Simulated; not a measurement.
Species: Bk3+. Configuration: [Rn] 5f7.75 6f0.25 (fractional occupations, a model configuration). Calculated with a radial shooting solver on a logarithmic mesh with Libxc functionals: scalar-relativistic Kohn-Sham, PBE, spin-polarised, spherical densities, finite nucleus; open shells are filled with parallel spins first (spin-orbit coupling, left out, can overturn this in heavy ions); Fermi nuclear charge, rms radius 5.82 fm (estimated from 0.836 A^(1/3) + 0.57 fm).

Radial electron density D(r) = 4 pi r^2 rho(r):

r (bohr)   D(r) (e/bohr)   spin D(r)
0.0007208          19.39  -0.0000360
0.001001           29.29  -0.0000537
0.001389           43.24  -0.0000779
0.001928           61.84   -0.000108
0.002655           84.18   -0.000143
0.003686           109.1   -0.000176
0.005117           130.9   -0.000202
0.007103           142.2   -0.000224
0.009861           138.4   -0.000286
0.01369            126.6   -0.000519
0.019              128.9    -0.00114
0.02638            160.7    -0.00233
0.03662            192.6    -0.00363
0.05043            178.0   -0.000103
0.07               153.5      0.0426
0.09718            181.7       0.257
0.1349             169.1       0.857
0.1873             119.1        1.62
0.26               138.6        1.36
0.3609             97.53      0.0802
0.501              49.69        1.10
0.6954             43.39        5.07
0.9577             25.83        6.45
1.329              14.31        3.97
1.846              6.187        1.26
2.562              1.235       0.213
3.557             0.1409      0.0711
4.937            0.06000      0.0589
6.854            0.02346      0.0235
9.514           0.002512     0.00251

D(r) has 4 maxima, at r = 0.00769, 0.0390, 0.110, 0.268 bohr, and minima at 0.0158, 0.0689, 0.193 bohr, inside which lie 1.82, 10.73, 30.27 electrons.

Time and hardware: the calculation behind this took 0.35 s (wall time) on one thread (processor not recorded).
